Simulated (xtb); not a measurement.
xtb input (GFN2-xTB):

```bash
xtb mol.xyz --gfn 2 --ohess tight --chrg 0 --uhf 1
```
mol.xyz:
```
17

C      2.79726634     0.36688311     0.67560812
C      1.52285258     0.71707887    -0.08141135
C      0.66318189    -0.48553131    -0.30147138
C     -0.55870495    -0.08221272    -1.11922697
C     -1.83425747    -0.02070206    -0.66950572
C     -2.31687707    -0.25050339     0.77077583
H      2.52925112    -0.03403259     1.64522008
H      3.40873520    -0.40507339     0.07621687
H      1.00399880     1.55773548     0.49240098
H      1.80822840     1.22631979    -1.04741098
H      0.37716036    -0.89259576     0.66497216
H      1.16877843    -1.21411936    -0.88814577
H     -0.44722018     0.19969875    -2.15745816
H     -2.66455805     0.27816939    -1.32726046
H     -1.50433679    -0.44345480     1.45832031
H     -2.95227629     0.61907077     1.13838100
H     -3.01479185    -1.11765533     0.77769061
```

Output:

```
-----------------------------------------------------------
     |                   =====================                   |
     |                           x T B                           |
     |                   =====================                   |
     |                         S. Grimme                         |
     |          Mulliken Center for Theoretical Chemistry        |
     |                    University of Bonn                     |
      -----------------------------------------------------------

   xtb is free software: you can redistribute it and/or modify it under
   the terms of the GNU Lesser General Public License as published by
   the Free Software Foundation, either version 3 of the License, or
   (at your option) any later version.

   xtb is distributed in the hope that it will be useful,
   but WITHOUT ANY WARRANTY; without even the implied warranty of
   MERCHANTABILITY or FITNESS FOR A PARTICULAR PURPOSE.  See the
   GNU Lesser General Public License for more details.

   Cite this work as:
   * C. Bannwarth, E. Caldeweyher, S. Ehlert, A. Hansen, P. Pracht,
     J. Seibert, S. Spicher, S. Grimme, WIREs Comput. Mol. Sci., 2020, 11,
     e01493. DOI: 10.1002/wcms.1493

   for GFN2-xTB:
   * C. Bannwarth, S. Ehlert and S. Grimme., J. Chem. Theory Comput., 2019,
     15, 1652-1671. DOI: 10.1021/acs.jctc.8b01176
   for GFN1-xTB:
   * S. Grimme, C. Bannwarth, P. Shushkov, J. Chem. Theory Comput., 2017,
     13, 1989-2009. DOI: 10.1021/acs.jctc.7b00118
   for GFN0-xTB:
   * P. Pracht, E. Caldeweyher, S. Ehlert, S. Grimme, ChemRxiv, 2019, preprint.
     DOI: 10.26434/chemrxiv.8326202.v1
   for GFN-FF:
   * S. Spicher and S. Grimme, Angew. Chem. Int. Ed., 2020, 59, 15665-15673.
     DOI: 10.1002/anie.202004239

   for ALPB and GBSA implicit solvation:
   * S. Ehlert, M. Stahn, S. Spicher, S. Grimme, J. Chem. Theory Comput.,
     2021, 17, 4250-4261. DOI: 10.1021/acs.jctc.1c00471

   for ddCOSMO and CPCM-X implicit solvation:
   * M. Stahn, S. Ehlert, S. Grimme, J. Phys. Chem. A,
     2023, XX, XXXX-XXXX. DOI: 10.1021/acs.jpca.3c04382

   for DFT-D4:
   * E. Caldeweyher, C. Bannwarth and S. Grimme, J. Chem. Phys., 2017,
     147, 034112. DOI: 10.1063/1.4993215
   * E. Caldeweyher, S. Ehlert, A. Hansen, H. Neugebauer, S. Spicher,
     C. Bannwarth and S. Grimme, J. Chem. Phys., 2019, 150, 154122.
     DOI: 10.1063/1.5090222
   * E. Caldeweyher, J.-M. Mewes, S. Ehlert and S. Grimme, Phys. Chem. Chem. Phys.
     2020, 22, 8499-8512. DOI: 10.1039/D0CP00502A

   for sTDA-xTB:
   * S. Grimme and C. Bannwarth, J. Chem. Phys., 2016, 145, 054103.
     DOI: 10.1063/1.4959605

   in the mass-spec context:
   * V. Asgeirsson, C. Bauer and S. Grimme, Chem. Sci., 2017, 8, 4879.
[...]
          |               Frequency Printout                |
           -------------------------------------------------
 projected vibrational frequencies (cm⁻¹)
eigval :       -0.00    -0.00    -0.00     0.00     0.00     0.00
Molecule has no symmetry elements
It seems to be the C1 point group
eigval :       34.65    83.94    91.34   138.77   201.50   288.97
eigval :      334.61   457.40   534.19   568.35   752.27   785.63
eigval :      872.54   934.15   944.81   951.52  1029.48  1042.80
eigval :     1061.32  1132.69  1144.45  1195.49  1241.71  1260.87
eigval :     1279.63  1289.92  1361.03  1405.13  1406.24  1475.27
eigval :     1479.05  1481.34  1496.17  1722.93  2957.21  2962.60
eigval :     2982.25  2993.05  3003.37  3008.74  3038.37  3054.22
eigval :     3065.61  3126.71  3165.11
 reduced masses (amu)
   1: 10.09   2: 10.45   3:  8.81   4: 10.42   5:  9.44   6:  9.88   7:  8.02   8:  6.38
   9:  1.78  10:  1.99  11:  8.50  12:  8.14  13:  7.88  14:  8.64  15:  5.84  16:  7.57
  17:  3.61  18:  1.78  19:  3.30  20:  3.42  21:  9.33  22:  8.52  23:  6.09  24:  4.46
  25:  5.24  26:  8.58  27:  8.33  28:  3.88  29:  3.40  30:  1.81  31:  2.30  32:  2.70
  33:  3.97  34:  3.75  35:  2.51  36:  1.91  37:  1.99  38:  2.13  39:  1.87  40: 11.50
  41:  1.79  42:  1.64  43:  1.87  44:  1.93  45:  1.62  46:  1.51  47:  1.73  48:  1.83
  49:  1.76  50:  1.43  51:  2.14
 IR intensities (km·mol⁻¹)
   1:  0.02   2:  0.02   3:  0.00   4:  0.02   5:  0.03   6:  0.04   7:  0.08   8:  0.18
   9:  0.41  10:  0.01  11:  0.14  12:  0.50  13:  2.68  14:  1.75  15: 39.33  16: 20.62
  17: 21.14  18:  4.48  19:  0.39  20:  0.37  21:  2.42  22:  8.06  23: 12.70  24:  1.31
  25:  4.97  26:  1.47  27:  2.13  28:  1.08  29:  0.33  30:  0.19  31:  0.31  32:  2.65
  33: 15.70  34: 10.46  35:  3.70  36:  2.55  37:  1.20  38:  1.03  39:  3.39  40:  7.77
  41: 24.19  42: 14.48  43: 55.87  44: 35.22  45: 26.87  46: 34.38  47: 17.54  48: 44.33
  49: 78.49  50: 23.09  51: 44.37
 Raman intensities (Ä⁴*amu⁻¹)
   1:  0.00   2:  0.00   3:  0.00   4:  0.00   5:  0.00   6:  0.00   7:  0.00   8:  0.00
   9:  0.00  10:  0.00  11:  0.00  12:  0.00  13:  0.00  14:  0.00  15:  0.00  16:  0.00
  17:  0.00  18:  0.00  19:  0.00  20:  0.00  21:  0.00  22:  0.00  23:  0.00  24:  0.00
  25:  0.00  26:  0.00  27:  0.00  28:  0.00  29:  0.00  30:  0.00  31:  0.00  32:  0.00
  33:  0.00  34:  0.00  35:  0.00  36:  0.00  37:  0.00  38:  0.00  39:  0.00  40:  0.00
  41:  0.00  42:  0.00  43:  0.00  44:  0.00  45:  0.00  46:  0.00  47:  0.00  48:  0.00
  49:  0.00  50:  0.00  51:  0.00
 output can be read by thermo (or use thermo option).
 writing <g98.out> molden fake output.
 recommended (thermochemical) frequency scaling factor: 1.0
           -------------------------------------------------
          |             Thermodynamic Functions             |
           -------------------------------------------------

c1  symmetry found (for desy threshold:  0.10E+00) used in thermo

          ...................................................
          :                      SETUP                      :
          :.................................................:
          :  # frequencies                          45      :
          :  # imaginary freq.                       0      :
          :  linear?                             false      :
          :  only rotor calc.                    false      :
          :  symmetry                               c1      :
          :  rotational number                       1      :
          :  scaling factor                  1.0000000      :
          :  rotor cutoff                   50.0000000 cm⁻¹ :
          :  imag. cutoff                  -20.0000000 cm⁻¹ :
          :.................................................:

    mode    ω/cm⁻¹     T·S(HO)/kcal·mol⁻¹    T·S(FR)/kcal·mol⁻¹   T·S(vib)
   ------------------------------------------------------------------------
       1     34.65    -1.65280 ( 18.75%)    -1.16454 ( 81.25%)    -1.25607
       2     83.94    -1.13195 ( 88.82%)    -0.90281 ( 11.18%)    -1.10633
       3     91.34    -1.08266 ( 91.76%)    -0.87782 (  8.24%)    -1.06578
       4    138.77    -0.84101 ( 98.34%)    -0.75399 (  1.66%)    -0.83957
       5    201.50    -0.63188 ( 99.62%)    -0.64355 (  0.38%)    -0.63193
       6    288.97    -0.44126 ( 99.91%)    -0.53678 (  0.09%)    -0.44134
Note: The following floating-point exceptions are signalling: IEEE_UNDERFLOW_FLAG IEEE_DENORMAL
normal termination of xtb
   ------------------------------------------------------------------------

   temp. (K)  partition function   enthalpy   heat capacity  entropy
                                   cal/mol     cal/K/mol   cal/K/mol   J/K/mol
 298.15  VIB   449.                 3563.310     21.876     22.609
         ROT  0.193E+06              888.752      2.981     27.164
         INT  0.865E+08             4452.062     24.857     49.773
         TR   0.734E+27             1481.254      4.968     39.150
         TOT                        5933.3159    29.8247    88.9230   372.0539

       T/K    H(0)-H(T)+PV         H(T)/Eh          T*S/Eh         G(T)/Eh
   ------------------------------------------------------------------------
    298.15    0.945534E-02    0.157166E+00    0.422502E-01    0.114916E+00
   ------------------------------------------------------------------------

         :::::::::::::::::::::::::::::::::::::::::::::::::::::
         ::                  THERMODYNAMIC                  ::
         :::::::::::::::::::::::::::::::::::::::::::::::::::::
         :: total free energy         -18.223672973280 Eh   ::
         ::.................................................::
         :: total energy              -18.338588662215 Eh   ::
         :: zero point energy           0.147710544643 Eh   ::
         :: G(RRHO) w/o ZPVE           -0.032794855708 Eh   ::
         :: G(RRHO) contrib.            0.114915688935 Eh   ::
         :::::::::::::::::::::::::::::::::::::::::::::::::::::

optimized geometry written to: xtbopt.xyz

           -------------------------------------------------
          | TOTAL ENERGY              -18.338588662215 Eh   |
          | TOTAL ENTHALPY            -18.181422776864 Eh   |
          | TOTAL FREE ENERGY         -18.223672973280 Eh   |
          | GRADIENT NORM               0.000121152907 Eh/α |
          | HOMO-LUMO GAP               3.028470005775 eV   |
           -------------------------------------------------

------------------------------------------------------------------------
------------------------------------------------------------------------
 total:
 SCF:
 ANC optimizer:
 analytical hessian:
```
